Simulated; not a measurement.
The same path of C$_{3}$H$_{9}$NSi (14 atoms, charge 0, multiplicity 1) was run 3 times with different band settings. Lost on the way: Si5–H14. Made: N4–H14.

The calculation used RKS PBE0-D4/def2-SVP.

Relaxed end points:

```xyz
14
Properties=species:S:1:pos:R:3
C -1.642 0.792 0.789
C -0.342 0.990 0.023
C 0.176 -0.303 -0.566
N 0.677 -1.294 0.414
Si 1.947 -0.832 -0.685
H -2.442 0.414 0.131
H -1.496 0.058 1.597
H -1.997 1.731 1.242
H 0.421 1.414 0.697
H -0.479 1.721 -0.792
H -0.480 -0.708 -1.357
H 0.218 -2.199 0.450
H 3.091 -0.081 -0.109
H 2.336 -1.733 -1.804
```

```xyz
14
Properties=species:S:1:pos:R:3
C -1.444 0.670 0.776
C -0.190 0.902 -0.060
C 0.262 -0.293 -0.861
N 0.823 -1.409 -0.051
Si 2.047 -0.710 -1.471
H -2.303 0.401 0.141
H -1.304 -0.150 1.501
H -1.721 1.567 1.350
H 0.646 1.235 0.581
H -0.360 1.732 -0.766
H -0.537 -0.686 -1.507
H 0.360 -2.312 -0.118
H 2.685 0.199 -0.405
H 1.024 -1.177 0.919
```

Common settings: spring 5.0 eV/Å²; start path through a guess of the saddle point; force threshold 0.05 eV/Å; end points relaxed.

| run | movable images | climbing image | optimiser | iteration limit | largest step |
| --- | --- | --- | --- | --- | --- |
| 1 | 9 | yes | quadratic models (default) | 57 | default |
| 2 | 6 | no | quadratic models (default) | 60 | default |
| 3 | 9 | yes | fire | 60 | 0.02 Å |

Q: What does each run give, and how far can it be trusted?

A: Run 1: converged after 10 iterations, highest image 1.846 eV above the first end. A vibrational analysis at the climbing image gives one clearly imaginary mode, 1131i cm⁻¹: a first-order saddle point.
Run 2: converged after 9 iterations, highest image 1.513 eV above the first end. No image climbed, so the highest image needn't sit at the top of the path.
Run 3: converged after 50 iterations, highest image 1.850 eV above the first end. The order of the stationary point at the top wasn't checked.
The orbitals stay closed-shell, which can raise the energy where a bond breaks towards radicals; this wasn't checked here.

Wall time of the runs: PBE0-D4/def2-SVP relaxation (2 runs, 14 atoms), 20 s each; PBE0-D4/def2-SVP vibrational analysis, 2 min; PBE0-D4/def2-SVP path search (3 runs, 14 atoms), 1.9 to 14 min each. They ran on 2 threads of Intel Xeon 6975P-C (Granite Rapids). Launch command: `dft run input.yaml --threads 2 --pin off --max-ram 3072MiB --backend cpu --events-out ev --progress --plain --runs-dir out`. This isn't a like-for-like benchmark. The hosts were shared, so the times are rough. The program was a development build.
